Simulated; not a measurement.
## Nudged elastic band run: CH₃AlFN

Input:

```yaml
crystal:
  periodic: [false, false, false]
  atoms:
    - { symbol: "N", position_ang: [-0.912454, 1.461166, 0.294327] }
    - { symbol: C, position_ang: [0.10302, 0.722809, 0.614785] }
    - { symbol: Al, position_ang: [0.528639, -1.000714, -0.281672] }
    - { symbol: F, position_ang: [-0.648723, -1.28403, -1.499975] }
    - { symbol: H, position_ang: [-1.479664, 1.067495, -0.476781] }
    - { symbol: H, position_ang: [0.72633, 1.110471, 1.426472] }
    - { symbol: H, position_ang: [1.682853, -2.077207, -0.077156] }
basis:
  gaussian: { orbitals: "6-31G" }
hamiltonian:
  xc: b3lyp
  dispersion: d4
neb:
  order_check: false
  images: 9
  f_tol: 0.05
  max_iterations: 60
  initial_path: idpp
  final_atoms:
    - { symbol: "N", position_ang: [-0.81454101, 0.4501376, 0.35377279] }
    - { symbol: C, position_ang: [0.42014031, 0.89076954, 0.40281932] }
    - { symbol: Al, position_ang: [0.37243347, -0.91117416, -0.4334372] }
    - { symbol: F, position_ang: [0.36293893, -0.99890676, -2.14813424] }
    - { symbol: H, position_ang: [-1.65116257, 0.95109002, 0.6616912] }
    - { symbol: H, position_ang: [0.69481945, 1.87330424, 0.79613006] }
    - { symbol: H, position_ang: [0.61537243, -2.25523048, 0.36715808] }
```

Command:

```bash
$ dft run input.yaml --threads 1 --pin off --max-ram 2048MiB --backend cpu --events-out ev --progress --plain --runs-dir out
```

Output, in part (warnings, iteration lines, the closing report on the highest movable image, with atoms numbered from 0):

```
NEB end point (image 0): max|allowed force component| = 1.358e-2 eV/Å (the criterion of neb.relax_end_points is 1.000e-2)
NEB end point (image 10): max|allowed force component| = 2.444e-3 eV/Å (the criterion of neb.relax_end_points is 1.000e-2)
NEB iter   1: max|band force component| = 2.208e0 eV/Å  barrier→ = 1.4008 eV  barrier← = 1.7603 eV  Δτ_max = 0.1935 Å  (262 SCF iters)
NEB iter   2: max|band force component| = 1.661e0 eV/Å  barrier→ = 1.2460 eV  barrier← = 1.6055 eV  Δτ_max = 0.2000 Å  (256 SCF iters)
NEB iter   3: max|band force component| = 3.372e0 eV/Å  barrier→ = 1.0876 eV  barrier← = 1.4471 eV  Δτ_max = 0.1000 Å  (250 SCF iters)
NEB iter   4: max|band force component| = 2.655e0 eV/Å  barrier→ = 1.1264 eV  barrier← = 1.4859 eV  Δτ_max = 0.0999 Å  (245 SCF iters)
NEB iter   5: max|band force component| = 8.447e-1 eV/Å  barrier→ = 1.1370 eV  barrier← = 1.4965 eV  Δτ_max = 0.1935 Å  (233 SCF iters)
NEB iter   6: max|band force component| = 2.489e0 eV/Å  barrier→ = 1.0237 eV  barrier← = 1.3832 eV  Δτ_max = 0.1009 Å  (241 SCF iters)
NEB iter   7: max|band force component| = 1.946e0 eV/Å  barrier→ = 1.0639 eV  barrier← = 1.4234 eV  Δτ_max = 0.0982 Å  (237 SCF iters)
NEB iter   8: max|band force component| = 7.108e-1 eV/Å  barrier→ = 1.0564 eV  barrier← = 1.4159 eV  Δτ_max = 0.1142 Å  (235 SCF iters)
NEB iter   9: max|band force component| = 1.202e0 eV/Å  barrier→ = 1.1640 eV  barrier← = 1.5235 eV  Δτ_max = 0.0602 Å  (230 SCF iters)
NEB iter  10: max|band force component| = 3.272e-1 eV/Å  barrier→ = 1.0915 eV  barrier← = 1.4510 eV  CI = image 7  Δτ_max = 0.0492 Å  (216 SCF iters)
NEB iter  11: max|band force component| = 5.558e-1 eV/Å  barrier→ = 1.0666 eV  barrier← = 1.4261 eV  CI = image 7  Δτ_max = 0.0246 Å  (214 SCF iters)
NEB iter  12: max|band force component| = 4.234e-1 eV/Å  barrier→ = 1.0720 eV  barrier← = 1.4315 eV  CI = image 7  Δτ_max = 0.0492 Å  (198 SCF iters)
NEB iter  13: max|band force component| = 3.611e-1 eV/Å  barrier→ = 1.0651 eV  barrier← = 1.4246 eV  CI = image 7  Δτ_max = 0.0983 Å  (217 SCF iters)
NEB iter  14: max|band force component| = 1.683e-1 eV/Å  barrier→ = 1.0601 eV  barrier← = 1.4196 eV  CI = image 7  Δτ_max = 0.1143 Å  (221 SCF iters)
NEB iter  15: max|band force component| = 2.083e-1 eV/Å  barrier→ = 1.0478 eV  barrier← = 1.4073 eV  CI = image 7  Δτ_max = 0.0570 Å  (216 SCF iters)
NEB iter  16: max|band force component| = 2.131e-1 eV/Å  barrier→ = 1.0422 eV  barrier← = 1.4017 eV  CI = image 7  Δτ_max = 0.0571 Å  (218 SCF iters)
NEB iter  17: max|band force component| = 1.477e-1 eV/Å  barrier→ = 1.0378 eV  barrier← = 1.3973 eV  CI = image 7  Δτ_max = 0.0570 Å  (221 SCF iters)
NEB iter  18: max|band force component| = 1.220e-1 eV/Å  barrier→ = 1.0339 eV  barrier← = 1.3934 eV  CI = image 7  Δτ_max = 0.0570 Å  (219 SCF iters)
NEB iter  19: max|band force component| = 1.308e-1 eV/Å  barrier→ = 1.0316 eV  barrier← = 1.3911 eV  CI = image 7  Δτ_max = 0.0285 Å  (222 SCF iters)
NEB iter  20: max|band force component| = 1.060e-1 eV/Å  barrier→ = 1.0310 eV  barrier← = 1.3905 eV  CI = image 7  Δτ_max = 0.0138 Å  (217 SCF iters)
NEB iter  21: max|band force component| = 6.203e-2 eV/Å  barrier→ = 1.0307 eV  barrier← = 1.3902 eV  CI = image 7  Δτ_max = 0.0097 Å  (202 SCF iters)
NEB iter  22: max|band force component| = 3.546e-2 eV/Å  barrier→ = 1.0306 eV  barrier← = 1.3901 eV  CI = image 7  Δτ_max = 0.0000 Å  (406 SCF iters)
Total energy: -11887.71382746 eV, -436.8654253771 hartree
Atom 0 at    -0.935797     0.591713     0.752204 Å, force    -0.011983     0.012713    -0.018966 eV/Å
Atom 1 at     0.261465     0.890169     0.441776 Å, force     0.027426     0.006200     0.000140 eV/Å
Atom 2 at     0.662603    -0.715212    -0.616903 Å, force    -0.000682     0.004975     0.000326 eV/Å
Atom 3 at     0.383641    -0.672663    -2.312978 Å, force    -0.002175     0.000170     0.005680 eV/Å
Atom 4 at    -1.838428     0.208933     0.917472 Å, force    -0.007947    -0.010316     0.012834 eV/Å
Atom 5 at     0.708655     1.846125     0.757454 Å, force    -0.006355    -0.011474     0.000747 eV/Å
Atom 6 at     0.757862    -2.149074     0.060975 Å, force     0.001716    -0.002269    -0.000761 eV/Å
Dipole moment:    -0.067225     0.124078     0.522077 e Å
```

It converged. A vibrational analysis at the climbing image gives one clearly imaginary mode, 1082i cm⁻¹: a first-order saddle point. Limits of this set-up: no polarisation functions.

Final band (atoms are numbered from 1 in the order of the input):

```csv
image,path coordinate (Å),energy (eV),N1–Al3 (Å),angle H5–N1–C2 (°)
0,0.00,0.00,2.91,113
1,0.50,0.02,2.95,114
2,1.00,0.06,2.98,114
3,1.50,0.10,2.99,115
4,2.00,0.13,2.99,115
5,2.50,0.13,2.99,115
6,3.00,0.18,2.85,119
7,3.50,1.03,2.48,170
8,3.80,0.40,2.21,157
9,4.09,-0.26,2.01,133
10,4.38,-0.36,1.97,126
```

Time of the run: 9.1 min on 1 thread of Arm Neoverse N1, on a shared host, peak memory 0.11 GiB.
